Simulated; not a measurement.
Gas-phase electronic energies from the program, PBE0-D4/def2-TZVP geometries. CCSD(T)/CBS adds triple-zeta CCSD(T) − MP2 to the extrapolated MP2 energy (def2 sets, frozen cores). Functionals use def2-TZVPP. B3LYP here is the variant with VWN-RPA as its local correlation; programs differ in this. For Ga outer-core shells are correlated without core-valence functions, which leaves a few kJ/mol of doubt a bond. Scalar relativity is left out up to krypton. One conformer a species, not always the lowest.

`CB([SiH3])Cl` + `[OH][Ga]([Cl])[Cl]` → `[SiH3][O][Ga]([Cl])[Cl]` + `CBCl`  (cleavage of the Si–B bond)

`CB([SiH3])Cl`:

Z-matrix (Å, degrees):
```
C
B 1 1.552
H 1 1.095 2 111.1
H 1 1.099 2 107.6 3 -114.2
H 1 1.091 2 114.7 3 125.2
Si 2 2.026 1 124.7 3 45.7
Cl 2 1.759 1 119.5 3 -134.8
H 6 1.490 2 108.9 1 -113.3
H 6 1.489 2 110.6 1 128.1
H 6 1.490 2 112.4 1 6.5
```

`[OH][Ga]([Cl])[Cl]`:

Cartesian coordinates in Å:
```
O 0.231 0.280 -1.367
Ga 0.143 -0.151 0.342
Cl 1.812 -1.073 1.245
Cl -1.611 0.250 1.470
H -0.574 0.693 -1.690
```

`[SiH3][O][Ga]([Cl])[Cl]`:

Z-matrix (Å, degrees):
```
Si
O 1 1.642
H 1 1.484 2 108.5
H 1 1.488 2 111.0 3 -120.2
H 1 1.486 2 109.4 3 119.4
Ga 2 1.753 1 139.3 3 134.2
Cl 6 2.109 2 118.7 1 -179.9
Cl 6 2.116 2 120.4 1 0.1
```

`CBCl`:

Cartesian coordinates in Å:
```
C 0.641 0.329 0.007
B -0.695 -0.453 0.054
Cl -2.096 0.063 -0.858
H 0.642 1.195 -0.654
H 1.451 -0.350 -0.284
H 0.898 0.655 1.023
H -0.842 -1.439 0.713
```

CCSD(T)/CBS gives -116.9 kJ/mol.

**Question.** Another level gave -117.6 kJ/mol. Which?
A. SCS-MP2/def2-TZVPP
B. LC-ωPBE/def2-TZVPP
C. CCSD/def2-TZVPP
D. B3LYP/def2-TZVPP

**Answer.** D. B3LYP -117.6, LC-ωPBE -110.0, CCSD/def2-TZVPP -122.6, SCS-MP2/def2-TZVPP -129.4 kJ/mol.

Largest T1 diagnostic among the species: 0.012.

From PBE to PBE0 (25 % exact exchange), in def2-TZVPP and without D4, ΔE moves by −10.9 kJ/mol. At CCSD(T), def2-SVP lies +3.8 kJ/mol from the extrapolated value and def2-TZVPP −1.5 kJ/mol.

CCSD(T)/CBS has its own doubt, a few kJ/mol and more with outer-core shells, so smaller differences from it don't rank the levels.

Wall times of runs on species here (5 to 10 atoms): LC-wPBE/def2-TZVPP single point, 3.4 s on 4 threads; PBE0-D4/def2-TZVPP single point (4 runs), 1.9 to 6.5 s each on 2 to 4 threads; CCSD(T)/def2-SVP single point (4 runs), 1.1 to 7.5 s each on 2 to 4 threads; PBE0-D4/def2-TZVP relaxation (4 runs), 9 s to 4.2 min each on 2 to 4 threads; CCSD(T)/def2-TZVPP single point (4 runs), 13 s to 3.6 min each on 2 to 4 threads; PBE0-D4/def2-TZVP vibrational analysis (4 runs), 52 s to 7.9 min each on 2 to 4 threads. The processor was Arm Neoverse V1 (where recorded). Some hosts were shared, so the times are rough. The program was a development build.
